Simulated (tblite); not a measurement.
Compound: C5H13ClGeSi.
Atom-mapped SMILES: `[CH3:1]/[C:2](=[CH:3]\[Cl:4])[CH2:5][GeH2:6][CH2:7][SiH3:8]` (hydrogens: H9, H10, H11 on C1; H12 on C3; H13, H14 on C5; H15, H16 on Ge6; H17, H18 on C7; H19, H20, H21 on Si8)

Computed with GFN2-xTB (tblite), gas phase: L-BFGS steps from a force-field or distance-geometry start until the largest atomic force falls under 0.01 eV/Å.

At the end of the run (lengths in Å): C3–Cl4 1.729, C5–Ge6 1.996, Ge6–H15 1.510, C1–H11 1.090, C2–C5 1.491, C5–H13 1.090, C7–Si8 1.899, Ge6–C7–Si8 113.4°, C1–C2–C5 115.9°, C1–C2–C3 123.9°, C2–C3–Cl4 124.2°, C1–C2–C3–Cl4 0°, C1–C2–C5–Ge6 76°, C2–C5–Ge6–C7 51°, H9–C1–C2–C3 125°, H13–C5–Ge6–C7 -71°.

Question: These geometries were met on the way; a selection of coordinates is given. Order them by energy above the end point, lowest first.
A. C3–Cl4 1.727, C5–Ge6 1.995, Ge6–H15 1.512, C1–H11 1.090, C2–C5 1.490, C5–H13 1.090, C7–Si8 1.899, Ge6–C7–Si8 114.7°, C1–C2–C5 117.4°, C1–C2–C3 122.1°, C2–C3–Cl4 122.6°, C1–C2–C3–Cl4 1°, C1–C2–C5–Ge6 82°, C2–C5–Ge6–C7 63°, H9–C1–C2–C3 173°, H13–C5–Ge6–C7 -57°
B. C3–Cl4 1.780, C5–Ge6 1.954, Ge6–H15 1.545, C1–H11 1.120, C2–C5 1.520, C5–H13 1.112, C7–Si8 1.877, Ge6–C7–Si8 109.8°, C1–C2–C5 119.1°, C1–C2–C3 122.2°, C2–C3–Cl4 121.7°, C1–C2–C3–Cl4 1°, C1–C2–C5–Ge6 86°, C2–C5–Ge6–C7 62°, H9–C1–C2–C3 178°, H13–C5–Ge6–C7 -60°
C. C3–Cl4 1.728, C5–Ge6 1.999, Ge6–H15 1.515, C1–H11 1.087, C2–C5 1.493, C5–H13 1.089, C7–Si8 1.896, Ge6–C7–Si8 109.8°, C1–C2–C5 118.6°, C1–C2–C3 121.4°, C2–C3–Cl4 123.4°, C1–C2–C3–Cl4 2°, C1–C2–C5–Ge6 86°, C2–C5–Ge6–C7 62°, H9–C1–C2–C3 177°, H13–C5–Ge6–C7 -61°
D. C3–Cl4 1.762, C5–Ge6 1.976, Ge6–H15 1.534, C1–H11 1.102, C2–C5 1.511, C5–H13 1.100, C7–Si8 1.890, Ge6–C7–Si8 109.5°, C1–C2–C5 118.3°, C1–C2–C3 121.7°, C2–C3–Cl4 123.1°, C1–C2–C3–Cl4 1°, C1–C2–C5–Ge6 86°, C2–C5–Ge6–C7 62°, H9–C1–C2–C3 178°, H13–C5–Ge6–C7 -60°
E. C3–Cl4 1.729, C5–Ge6 1.985, Ge6–H15 1.509, C1–H11 1.090, C2–C5 1.490, C5–H13 1.088, C7–Si8 1.898, Ge6–C7–Si8 110.7°, C1–C2–C5 118.2°, C1–C2–C3 121.8°, C2–C3–Cl4 122.8°, C1–C2–C3–Cl4 1°, C1–C2–C5–Ge6 86°, C2–C5–Ge6–C7 62°, H9–C1–C2–C3 177°, H13–C5–Ge6–C7 -58°

Answer: A (0.025 eV), E (0.043 eV), C (0.071 eV), D (0.127 eV), B (0.211 eV).

```csv
step,E above end (eV),"rms distance from the end, all atoms (Å)",largest force (eV/Å),rms shift of all bonds from the end (Å)
47,0.025,0.416,0.036,0.002
8,0.043,0.467,0.115,0.004
3,0.071,0.468,0.293,0.004
1,0.127,0.471,0.784,0.014
0,0.211,0.473,1.131,0.023
```

Rows stand in the order of the answer.

Run time: a run of the GFN2-xTB geometry optimisation behind this (21 atoms in its input) took 2 s (wall time) on one thread of Intel Xeon at 2.7 GHz, with a peak memory of 0.18 GiB. The host was shared, so the time is rough.
